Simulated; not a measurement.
`[CH3][GeH]1[CH]=[N]1`. Charge 0, multiplicity 1.

Cartesian coordinates in Å:
```
C 0.399 1.065 -0.932
Ge 0.429 -0.572 0.109
C -1.120 -1.213 0.972
N -0.637 -0.373 1.762
H 1.080 1.797 -0.496
H -0.614 1.465 -0.920
H 0.694 0.873 -1.964
H 1.780 -1.193 0.458
H -2.010 -1.847 1.011
```

Question: What are the harmonic wavenumbers in cm⁻¹ at PBE0-D4/def2-TZVP (finite differences of forces, unscaled)? (Estimate.)

Answer: The calculation gave: 76, 134, 203, 390, 567, 614, 668, 719, 787, 806, 857, 1128, 1265, 1449, 1455, 1677, 2183, 3068, 3081, 3160, 3169.

Question: Is this a minimum?

Answer: Yes, all 21 modes are real.

Question: Give the ideal-gas thermochemistry at 298.15 K and 1 bar (rigid rotor, harmonic oscillator; point group C1, symmetry number 1).

Answer: Zero-point energy 164.2 kJ/mol; H(298) − E = 182.4 kJ/mol; entropy 324.3 J/(mol·K), of which translation 168.1, rotation 104.9, vibration 51.3; G(298) − E = 85.7 kJ/mol. Modes under 100 cm⁻¹ are hindered rotations or soft bends, so the harmonic entropy is rough.

Wall times of runs on this molecule (9 atoms): PBE0-D4/def2-TZVP relaxation, 76 s; PBE0-D4/def2-TZVP vibrational analysis, 2.5 min. They ran on 2 threads of Intel Xeon Platinum 8375C. The hosts were shared with other jobs. The program was a development build.
